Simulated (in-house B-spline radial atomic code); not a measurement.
## The astatine ion At³⁵⁺: [He] 2s1 2p6 3s2 3p6 3d10 4s2 4p6 4d10 4f5 (with a hole in an inner shell)

Method: Dirac-Hartree-Fock, average of configuration, Fermi nucleus of rms radius 5.53912 fm. Calculated with an all-electron radial atomic-structure program (B-spline basis).

Effective charges: Z_r = [3n² - l(l+1)]/(2<r>) from the radius, Z_e = n√(-2ε) from the energy, and Slater's rules. Values are occupation-weighted means over j. An effective charge above Z reflects the relativistic contraction of the inner shells.

```tsv
shell	electrons	ε (eV)	<r> (bohr)	Z_r	Z_e	Slater
1s	2	-98083	0.01529	98.12	84.91	84.70
2s	1	-19206	0.06352	94.46	75.14	81.20
2p	6	-16740	0.05794	86.30	70.15	81.20
3s	2	-5768	0.1632	82.71	61.77	74.60
3p	6	-5058.9	0.1647	75.91	57.85	74.60
3d	10	-4285.2	0.1499	70.05	53.24	64.85
4s	2	-2299.2	0.3452	69.53	52.00	58.25
4p	6	-2044.3	0.3604	63.82	49.03	58.25
4d	10	-1736.4	0.3663	57.33	45.19	46.85
4f	5	-1441.1	0.3465	51.94	41.17	38.60
```

The least bound orbital is 4f7/2 at -1437 eV, while the most diffuse is 4d5/2 (<r> = 0.3696 bohr against 0.3481 bohr): energy order and size order differ. The part-filled 2s shell lies below the filled 4d shell in orbital energy.

Spin-orbit splittings of the orbital energies (j = l + 1/2 above j = l - 1/2 when positive): 2p 2630 eV, 3p 612.3 eV, 3d 130.1 eV, 4p 174.6 eV, 4d 35.34 eV, 4f 9.554 eV.

For the 1s electron the small component carries 10.6 % of the norm, the zero-frequency Breit interaction raises the level by 377.6 eV, self-energy by 255.9 eV, and vacuum polarisation lowers it by 57.19 eV.

Cost: the run behind this took 1.1 s of wall time on one thread (processor not recorded).
